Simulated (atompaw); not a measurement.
**Which change was made? (Pu, PAW (atompaw))**

```
Element                 : Pu
Generator               : atompaw 4.2.0.5
Type                    : PAW
Functional              : LDA (PW92)
Relativity              : scalar-relativistic
Frozen core             : [Xe] 4f14 5d10
Valence charge          : 16
Reference configuration : 5f5 6s2 6p6 6d1 7s2 7p0
Partial waves           : 6s (bound): rc 2.35 bohr; 7s (bound): rc 3.00 bohr; 6p (bound): rc 1.85 bohr; 7p (bound, empty): rc 3.00 bohr; 6d (bound): rc 3.00 bohr; 6d channel at 0.85 Ry: rc 3.00 bohr; 5f (bound): rc 3.00 bohr; 5f channel at 0.95 Ry: rc 1.30 bohr
Local potential         : bessel scheme, radius 2.20 bohr
Core correction         : smooth core density matched at 2.05 bohr
Augmentation charge     : besselshape compensation charge, radius 2.30 bohr; PAW radius 3.00 bohr; waves and projectors: custom polynom vanderbiltortho
```

Cutoffs, loose and tight: the cutoffs (Ry, on a coarse ladder) from which the occupation-weighted sum of valence levels, in a spherical-Bessel basis at the reference potential, stays within 10 and 1 mRy of its value at 400 Ry. They see the waves, projectors and local potential, not the compensation charge or the core.

The base gives: outcome: generated; cutoff, loose: 21 Ry; cutoff, tight: 35 Ry; bound ghosts: none.

(1) After one change the result is: outcome: failed: atompaw: The overlap operator has at least one negative eigenvalue!. Which change was it?
A. wave 6p (bound): rc 1.85 bohr becomes 6p (bound): rc 2.00 bohr
B. wave 5f (bound): rc 3.00 bohr becomes 5f (bound): rc 2.04 bohr
C. augmentation besselshape compensation charge, radius 2.30 bohr; PAW radius 3.00 bohr; waves and projectors: custom polynom2 7 10 vanderbiltortho
D. augmentation besselshape compensation charge, radius 2.30 bohr; PAW radius 3.00 bohr; waves and projectors: custom rrkj vanderbiltortho

Answers

(1) D. The others give: wave 6p (bound): rc 1.85 bohr becomes 6p (bound): rc 2.00 bohr → outcome: generated; cutoff, loose: 15 Ry; cutoff, tight: 25 Ry; bound ghosts: none | augmentation besselshape compensation charge, radius 2.30 bohr; PAW radius 3.00 bohr; waves and projectors: custom polynom2 7 10 vanderbiltortho → outcome: generated; cutoff, loose: 25 Ry; cutoff, tight: 45 Ry; bound ghosts: s | wave 5f (bound): rc 3.00 bohr becomes 5f (bound): rc 2.04 bohr → outcome: generated; cutoff, loose: 35 Ry; cutoff, tight: 70 Ry; bound ghosts: none.

Run times: 5 timed runs behind this (1 unconverged or failed) lasted 17 to 21 s of wall time each (median 19 s), on one thread (processor not recorded).
